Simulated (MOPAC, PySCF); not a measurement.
Ligands exchanged one at a time, In N(CH3)2-SH. All species are isolated molecules in the gas phase. One relaxed conformer stands for each flexible species; it need not be the lowest. Strings in code marks are SMILES.

Quantity: redistribution energy (mixed species minus the weighted end members), in eV. Semi-empirical values (MOPAC) are differences of heats of formation.

Level 1: PBE-D3(BJ)/def2-TZVP // PBE0-D3(BJ)/def2-SVP (PySCF)
Level 2: PBE/6-31G* (LANL2DZ on In) // PBE0-D3(BJ)/def2-SVP (PySCF)
Level 3: SVWN5/6-31G* (LANL2DZ on In) // PBE0-D3(BJ)/def2-SVP (PySCF)
Level 4: AM1 // PBE0-D3(BJ)/def2-SVP (MOPAC)

```csv
species,level 1,level 2,level 3,level 4
2 of 3 N(CH3)2 replaced by SH: `C[N](C)[In]([SH])[SH]`,-0.086,-0.107,-0.107,-0.014
1 of 3 N(CH3)2 replaced by SH: `C[N](C)[In]([SH])[N](C)C`,-0.062,-0.087,-0.090,0.031
```
